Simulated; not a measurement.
Results of a calculation; reference values are marked as such.
All-electron atom: Nb IV in [Kr] 4d2. Level of theory: scalar-relativistic Kohn-Sham, LDA (Slater exchange, Perdew-Zunger correlation), spin-unpolarised, spherical densities, finite nucleus; Fermi nuclear charge, rms radius 4.324 fm (a radial shooting solver on a logarithmic mesh with Libxc functionals).

Unscreened Slater integrals over Kohn-Sham orbitals (cm^-1). Empty in this configuration: 5s.

F0(4d,4d): 115780
F2(4d,4d): 58655
F4(4d,4d): 38446
F0(4d,4p): 131150
F2(4d,4p): 64030
G1(4d,4p): 79303
G3(4d,4p): 48371
F0(4d,4s): 135560
G2(4d,4s): 56334
F0(4d,3d): 156270
F2(4d,3d): 27414
F4(4d,3d): 11705
G0(4d,3d): 8939.6
G2(4d,3d): 9936.8
G4(4d,3d): 7444.5
F0(4d,5s): 83232
G2(4d,5s): 18221
F0(4p,4p): 155320
F2(4p,4p): 81701
F0(4p,4s): 163060
G1(4p,4s): 110420
F0(4p,3d): 201350
F2(4p,3d): 46309
G1(4p,3d): 14999
G3(4p,3d): 14421
F0(4p,5s): 87698
G1(4p,5s): 7672.9
F0(4s,4s): 172270
F0(4s,3d): 219580
G2(4s,3d): 18271
F0(4s,5s): 88935
G0(4s,5s): 5010.4
F0(3d,3d): 462000
F2(3d,3d): 226670
F4(3d,3d): 143800
F0(3d,5s): 96272
G2(3d,5s): 2816.3
F0(5s,5s): 71149

Derived for the open shells (J is the average intra-shell exchange parameter used in DFT+U). 4d: Racah B = F2/49 - 5 F4/441 = 761.1 cm^-1, C = 35 F4/441 = 3051 cm^-1, C/B = 4.01, F4/F2 = 0.655, J = (F2 + F4)/14 = 6936 cm^-1.

Cost: the calculation behind this needed 0.13 s of wall time on one thread of Arm Neoverse N1. The host was shared with other jobs.
